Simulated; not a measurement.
Basis-set extrapolation for `OC1=NB1` (PBE0-D4/def2-TZVP geometry, frozen core). Multiplicity 1, RHF reference.

```tsv
	def2-TZVPP	def2-QZVPP
HF	-193.074966	-193.083710
MP2 correlation	-0.667539	-0.716240
CCSD(T) correlation	-0.710335	not run
```

Energies in hartree. Use E(X) = E(∞) + A·exp(−7.88·√X) for Hartree–Fock and E(X) = E(∞) + B·X^(−2.97) for correlation, with X = 3 and 4, and add CCSD(T) minus MP2 of the smaller set to the MP2 limit.

What is the CCSD(T) energy at the basis-set limit?

HF limit: -193.083710 + (-0.008744) × 0.13774 = -193.08491. MP2 limit: -0.716240 + (-0.048701) × 0.74074 = -0.75231. Higher-order term: -0.710335 − (-0.667539) = -0.04280. Total: -193.88002 hartree, 59.4 kcal/mol below CCSD(T)/def2-TZVPP.

Wall times of runs on this molecule (6 atoms): PBE0-D4/def2-TZVPP single point, 1.2 s; PBE0-D4/def2-TZVP vibrational analysis, 36 s. They ran on 2 threads of Arm Neoverse V2. The hosts were shared, and the program was a development build.
